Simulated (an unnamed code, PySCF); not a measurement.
Gas-phase reaction R1 → P1, each structure at its B3LYP-D3(BJ)/def2-TZVP stationary point, reached from a drawn start; harmonic modes at that level show minima.
R1, F4H4 (SMILES F.F.F.F) (charge 0, multiplicity 1):
```csv
atom,x (Å),y (Å),z (Å)
F,-3.7254,-0.7775,0.0000
H,-2.9866,-0.2019,0.0000
F,-1.5401,0.7188,0.0000
H,-0.7358,0.2236,0.0000
F,0.6870,-0.5877,0.0000
H,1.5035,-0.1175,0.0000
F,3.0060,0.6196,0.0000
H,3.7913,0.1226,0.0000
```
P1, F4H4 (SMILES F.F.F.F) (charge 0, multiplicity 1, Z-matrix in Å and degrees):
```
F
H 1 0.9616
F 2 1.5512 1 163.79
H 3 0.9616 2 106.21 1 0.00
F 4 1.5512 3 163.79 2 0.00
H 5 0.9616 4 106.21 3 0.00
F 6 1.5512 5 163.79 4 0.00
H 7 0.9616 6 106.21 5 0.00
```

```
level                      reaction energy (kcal/mol)  minus CCSD(T)/aug-cc-pVTZ
-------------------------  --------------------------  -------------------------
HF/aug-cc-pVQZ                                  -4.42                       6.24
PBE/def2-TZVPPD                                -13.02                      -2.35
PBE-D3(BJ)/def2-TZVPPD                         -13.57                      -2.90
revPBE/def2-TZVPPD                              -9.36                       1.31
revPBE-D4/def2-TZVPPD                          -10.90                      -0.23
B97M-V/def2-TZVPPD                             -10.89                      -0.23
CAM-B3LYP-D4/def2-TZVPPD                       -12.97                      -2.31
wB97M-V/def2-TZVPPD                            -11.32                      -0.66
B2PLYP/def2-TZVPPD                             -10.82                      -0.16
B2PLYP-D3(BJ)/def2-TZVPPD                      -11.19                      -0.53
MP2/aug-cc-pVQZ                                -10.54                       0.13
CCSD/aug-cc-pVDZ                                -9.42                       1.24
CCSD/aug-cc-pVTZ                                -9.64                       1.03
CCSD(T)/aug-cc-pVTZ                            -10.66                       0.00
```

 The comparison column counts from a level with limits of its own.

P less R. No zero-point or thermal terms. One arrangement of each flexible species, with no search for the lowest. No counterpoise correction.

Cores are frozen in the correlated methods.

Codes used: unnamed code (Gaussian orbitals); PySCF for the D3/D4 terms. No computed number here is a measurement.

The unnamed code is a first-principles code.
